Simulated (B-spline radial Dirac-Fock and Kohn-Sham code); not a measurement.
**Characteristic X-ray lines: At**

System: atomic astatine, configuration [Xe] 4f14 5d10 6s2 6p5.

These are calculated numbers from an atomic code on a B-spline grid; the model is Dirac-Fock energy differences between relaxed states, corrected for Breit and QED terms. A line energy is the difference of two single-hole energies; the list is a selection of electric-dipole transitions between resolved j subshells. Electron correlation is not included.

```tsv
line	energy (eV)	wavelength (Å)	tabulated (eV)	difference (eV)
Kβ2' (K-N3)	94960.8	0.13056	94973.0	-12.2
Kβ2'' (K-N2)	94813.6	0.13077	94827.0	-13.4
Kβ1 (K-M3)	92303.1	0.13432	92315.0	-11.9
Kβ3 (K-M2)	91718.0	0.13518	91730.0	-12.0
Kα1 (K-L3)	81512.1	0.15211	81517.0	-4.9
Kα2 (K-L2)	78942.2	0.15706	78948.0	-5.8
Lγ6 (L2-O4)	16736.2	0.74081	16735.0	+1.2
Lγ3 (L1-N3)	16729.4	0.74111	16731.0	-1.6
Lγ2 (L1-N2)	16582.2	0.74769	16585.0	-2.8
Lγ1 (L2-N4)	16245.7	0.76318	16249.0	-3.3
Lγ5 (L2-N1)	15731.3	0.78814	15738.0	-6.7
Lβ5 (L3-O5)	14170.2	0.87497	–	–
Lβ3 (L1-M3)	14071.7	0.88109	14073.0	-1.3
Lβ7 (L3-O1)	14008.0	0.88509	14015.0	-7.0
Lβ1 (L2-M4)	13873.6	0.89367	13875.0	-1.4
Lβ2 (L3-N5)	13703.2	0.90479	13708.0	-4.8
Lβ15 (L3-N4)	13675.7	0.90660	13680.0	-4.3
Lβ4 (L1-M2)	13486.7	0.91931	13488.0	-1.3
Lβ6 (L3-N1)	13161.3	0.94203	13169.0	-7.7
Lη (L2-M1)	12457.2	0.99528	12466.0	-8.8
```

The tabulated energies are for the element in its standard state (xraylib 4.2 line table). The largest relative deviation is 0.07 %.
